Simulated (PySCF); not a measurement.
## Magnetic susceptibility: `InChI=1S/C9H12/c1-4-6-8-9(3)7-5-2/h1,5,8H,2,6-7H2,3H3/b9-8-`

Molfile (atoms numbered from 1):
```
C9H12
     RDKit          3D

 21 20  0  0  0  0  0  0  0  0999 V2000
    3.9327   -0.9428    0.3212 C   0  0  0  0  0  0  0  0  0  0  0  0
    2.9624   -0.7028   -0.3364 C   0  0  0  0  0  0  0  0  0  0  0  0
    1.7738   -0.3728   -1.1028 C   0  0  0  0  0  0  0  0  0  0  0  0
    1.0755    0.8039   -0.4767 C   0  0  0  0  0  0  0  0  0  0  0  0
   -0.0236    0.7729    0.2652 C   0  0  0  0  0  0  0  0  0  0  0  0
   -0.6296    2.0250    0.8243 C   0  0  0  0  0  0  0  0  0  0  0  0
   -0.8018   -0.4823    0.5809 C   0  0  0  0  0  0  0  0  0  0  0  0
   -1.8903   -0.6734   -0.4329 C   0  0  0  0  0  0  0  0  0  0  0  0
   -3.1805   -0.6481   -0.1579 C   0  0  0  0  0  0  0  0  0  0  0  0
    4.7862   -1.1669    0.8881 H   0  0  0  0  0  0  0  0  0  0  0  0
    2.0762   -0.1147   -2.1231 H   0  0  0  0  0  0  0  0  0  0  0  0
    1.1245   -1.2491   -1.1518 H   0  0  0  0  0  0  0  0  0  0  0  0
    1.5700    1.7524   -0.6443 H   0  0  0  0  0  0  0  0  0  0  0  0
   -0.6089    1.9988    1.9140 H   0  0  0  0  0  0  0  0  0  0  0  0
   -1.6715    2.1031    0.5142 H   0  0  0  0  0  0  0  0  0  0  0  0
   -0.0945    2.9094    0.4879 H   0  0  0  0  0  0  0  0  0  0  0  0
   -1.2414   -0.3938    1.5758 H   0  0  0  0  0  0  0  0  0  0  0  0
   -0.1414   -1.3518    0.5775 H   0  0  0  0  0  0  0  0  0  0  0  0
   -1.5519   -0.8106   -1.4520 H   0  0  0  0  0  0  0  0  0  0  0  0
   -3.5434   -0.5072    0.8476 H   0  0  0  0  0  0  0  0  0  0  0  0
   -3.9314   -0.7776   -0.9192 H   0  0  0  0  0  0  0  0  0  0  0  0
  1  2  3  0
  2  3  1  0
  3  4  1  0
  4  5  2  0
  5  6  1  0
  5  7  1  0
  7  8  1  0
  8  9  2  0
  1 10  1  0
  3 11  1  0
  3 12  1  0
  4 13  1  0
  6 14  1  0
  6 15  1  0
  6 16  1  0
  7 17  1  0
  7 18  1  0
  8 19  1  0
  9 20  1  0
  9 21  1  0
M  END
```

Level of theory: PySCF, GIAO PBE0/pcSseg-1 magnetisability, rotational g tensor and spin-rotation constants, non-relativistic, gas phase. Geometry: GFN2-xTB.

Task: How diamagnetic is it, and how anisotropic?

Result: Isotropic -1433 × 10⁻³⁰ J/T², or -86.3 × 10⁻⁶ cm³/mol; principal values -1577, -1410, -1310 × 10⁻³⁰ J/T², anisotropy 234 × 10⁻³⁰ J/T² (root of half the summed squared differences of the principal values). The susceptibility is in cgs units.

Task: Split it along the inertial axes a, b, c into diamagnetic and paramagnetic parts about the centre of mass, with the quadrupole moment.

Result: 
```
axis  χ (10⁻⁶ cm³/mol)  diamagnetic (10⁻⁶ cm³/mol)  paramagnetic (10⁻⁶ cm³/mol)  summed x² of all electrons (Å²)  quadrupole Θ (D Å)
   a             -86.5                      -551.0                        464.5                            336.2               +0.48
   b             -85.2                     -1595.1                       1509.9                             90.1               -2.01
   c             -87.1                     -1808.9                       1721.7                             39.7               +1.53
```
Anisotropies 2χaa − χbb − χcc = -0.6 and 2χbb − χaa − χcc = +3.1 × 10⁻⁶ cm³/mol. Θ is traceless in Buckingham's convention.

Task: And the rotational g tensor?

Result: 
| axis | rotational constant (GHz) | g | nuclear part | electronic part |
| --- | --- | --- | --- | --- |
| a | 2.9668 | -0.0160 | 0.6314 | -0.6474 |
| b | 0.8117 | -0.0043 | 0.5715 | -0.5758 |
| c | 0.7131 | -0.0038 | 0.5730 | -0.5768 |

Asymmetric top; isotopes 12C, 1H; no vibrational averaging.

The PySCF run behind this (21 atoms in its input) took 44 s of wall time on one thread of Intel Xeon Platinum 8375C, with a peak memory of 1 GiB. The host was shared, so the time is rough.
